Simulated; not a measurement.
All-electron atom: the lawrencium ion Lr45+ in [Kr] 4d10 4f12. Method: scalar-relativistic Kohn-Sham, LB94 model potential, spin-polarised, spherical densities, finite nucleus; open shells are filled with parallel spins first (spin-orbit coupling, left out, can overturn this in heavy ions); Fermi nuclear charge, rms radius 5.95 fm (estimated from 0.836 A^(1/3) + 0.57 fm); computed with a radial shooting solver on a logarithmic mesh with Libxc functionals.

Unscreened Slater integrals over Kohn-Sham orbitals (eV). They are taken over the spin-up orbitals. Empty in this configuration: 5s.

F0(4f,4f): 90.374
F2(4f,4f): 47.893
F4(4f,4f): 31.255
F6(4f,4f): 22.867
F0(4f,4d): 86.341
F2(4f,4d): 42.982
F4(4f,4d): 27.885
G1(4f,4d): 44.675
G3(4f,4d): 30.593
G5(4f,4d): 22.404
F0(4f,4p): 87.174
F2(4f,4p): 44.051
G2(4f,4p): 35.561
G4(4f,4p): 25.908
F0(4f,5s): 60.755
G3(4f,5s): 7.0166
F0(4d,4d): 84.187
F2(4d,4d): 42.919
F4(4d,4d): 29.131
F0(4d,4p): 84.848
F2(4d,4p): 43.496
G1(4d,4p): 54.549
G3(4d,4p): 34.737
F0(4d,5s): 60.003
G2(4d,5s): 7.7186
F0(4p,4p): 85.734
F2(4p,4p): 44.629
F0(4p,5s): 60.257
G1(4p,5s): 6.4782
F0(5s,5s): 50.916

Derived for the open shells (J is the average intra-shell exchange parameter used in DFT+U). 4f: F4/F2 = 0.653, F6/F2 = 0.477, J = (286 F2 + 195 F4 + 250 F6)/6435 = 3.964 eV.

The run behind this took 0.32 s on one thread (processor not recorded).
